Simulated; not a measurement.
The numbers below are computed, except where a source is named.
Species: neutral hafnium. Configuration: [Xe] 4f14 5d2 6s2 (the NIST ground configuration).

Code: a radial shooting solver on a logarithmic mesh with Libxc functionals. Model: Dirac Kohn-Sham, PBE, spin-unpolarised, spherical densities, point nucleus; open shells are shared between the two j in proportion to 2j + 1.

Energy parts (eV):
part                       energy
total                  -410828.93
kinetic                 459656.94
electron-nucleus      -1023260.65
Hartree                 161201.85
exchange-correlation     -8427.07

Orbitals (lengths in bohr, moments of r in powers of bohr; <r^-3> diverges for s and p1/2):
[
 {"orbital": "1s1/2", "occ.": "2", "eigenvalue (eV)": "-65201.24", "<r>": "0.01898", "<r^2>": "0.0004949", "<1/r>": "83.85", "<r^-3>": "-"},
 {"orbital": "2s1/2", "occ.": "2", "eigenvalue (eV)": "-11143.26", "<r>": "0.07976", "<r^2>": "0.007581", "<1/r>": "20.32", "<r^-3>": "-"},
 {"orbital": "2p1/2", "occ.": "2", "eigenvalue (eV)": "-10641.58", "<r>": "0.06612", "<r^2>": "0.005432", "<1/r>": "20.28", "<r^-3>": "-"},
 {"orbital": "2p3/2", "occ.": "4", "eigenvalue (eV)": "-9449.624", "<r>": "0.07385", "<r^2>": "0.006639", "<1/r>": "17.23", "<r^-3>": "14850"},
 {"orbital": "3s1/2", "occ.": "2", "eigenvalue (eV)": "-2538.875", "<r>": "0.2081", "<r^2>": "0.04967", "<1/r>": "7.454", "<r^-3>": "-"},
 {"orbital": "3p1/2", "occ.": "2", "eigenvalue (eV)": "-2316.704", "<r>": "0.1981", "<r^2>": "0.04570", "<1/r>": "7.367", "<r^-3>": "-"},
 {"orbital": "3p3/2", "occ.": "4", "eigenvalue (eV)": "-2061.259", "<r>": "0.2125", "<r^2>": "0.05237", "<1/r>": "6.581", "<r^-3>": "3319"},
 {"orbital": "3d3/2", "occ.": "4", "eigenvalue (eV)": "-1685.689", "<r>": "0.1863", "<r^2>": "0.04080", "<1/r>": "6.472", "<r^-3>": "571.2"},
 {"orbital": "3d5/2", "occ.": "6", "eigenvalue (eV)": "-1629.985", "<r>": "0.1908", "<r^2>": "0.04263", "<1/r>": "6.284", "<r^-3>": "490.4"},
 {"orbital": "4s1/2", "occ.": "2", "eigenvalue (eV)": "-511.4800", "<r>": "0.4681", "<r^2>": "0.2477", "<1/r>": "3.124", "<r^-3>": "-"},
 {"orbital": "4p1/2", "occ.": "2", "eigenvalue (eV)": "-420.4904", "<r>": "0.4746", "<r^2>": "0.2567", "<1/r>": "3.013", "<r^-3>": "-"},
 {"orbital": "4p3/2", "occ.": "4", "eigenvalue (eV)": "-362.0412", "<r>": "0.5075", "<r^2>": "0.2932", "<1/r>": "2.739", "<r^-3>": "759.6"},
 {"orbital": "4d3/2", "occ.": "4", "eigenvalue (eV)": "-212.6332", "<r>": "0.5285", "<r^2>": "0.3244", "<1/r>": "2.519", "<r^-3>": "113.4"},
 {"orbital": "4d5/2", "occ.": "6", "eigenvalue (eV)": "-201.9309", "<r>": "0.5400", "<r^2>": "0.3385", "<1/r>": "2.453", "<r^-3>": "95.40"},
 {"orbital": "5s1/2", "occ.": "2", "eigenvalue (eV)": "-66.8631", "<r>": "1.136", "<r^2>": "1.452", "<1/r>": "1.182", "<r^-3>": "-"},
 {"orbital": "5p1/2", "occ.": "2", "eigenvalue (eV)": "-41.1455", "<r>": "1.267", "<r^2>": "1.824", "<1/r>": "1.047", "<r^-3>": "-"},
 {"orbital": "5p3/2", "occ.": "4", "eigenvalue (eV)": "-33.3777", "<r>": "1.377", "<r^2>": "2.160", "<1/r>": "0.9500", "<r^-3>": "98.60"},
 {"orbital": "4f5/2", "occ.": "6", "eigenvalue (eV)": "-17.7556", "<r>": "0.6707", "<r^2>": "0.5827", "<1/r>": "1.933", "<r^-3>": "15.99"},
 {"orbital": "4f7/2", "occ.": "8", "eigenvalue (eV)": "-16.0119", "<r>": "0.6836", "<r^2>": "0.6079", "<1/r>": "1.902", "<r^-3>": "15.21"},
 {"orbital": "6s1/2", "occ.": "2", "eigenvalue (eV)": "-5.1107", "<r>": "3.451", "<r^2>": "13.60", "<1/r>": "0.3660", "<r^-3>": "-"},
 {"orbital": "5d3/2", "occ.": "0.8", "eigenvalue (eV)": "-2.9668", "<r>": "2.437", "<r^2>": "7.445", "<1/r>": "0.5543", "<r^-3>": "5.031"},
 {"orbital": "5d5/2", "occ.": "1.2", "eigenvalue (eV)": "-2.5185", "<r>": "2.572", "<r^2>": "8.345", "<1/r>": "0.5267", "<r^-3>": "3.945"}
]

The highest occupied level is 5d5/2 at -2.518 eV. The density falls to 0.001 e/bohr^3 at r = 4.99 bohr. For comparison, the ionisation energy in NIST's Atomic Spectra Database is 6.825 eV (measured). In exact Kohn-Sham theory the highest level is minus the ionisation energy, but local and semilocal functionals leave it too shallow, through self-interaction and a potential that decays too fast; potentials with the right tail come closer.

Beside tabulated values, note that spin-unpolarised runs miss the spin-polarisation part of the exchange energy of open shells.

The calculation behind this took 0.22 s (wall time) on one thread (processor not recorded).
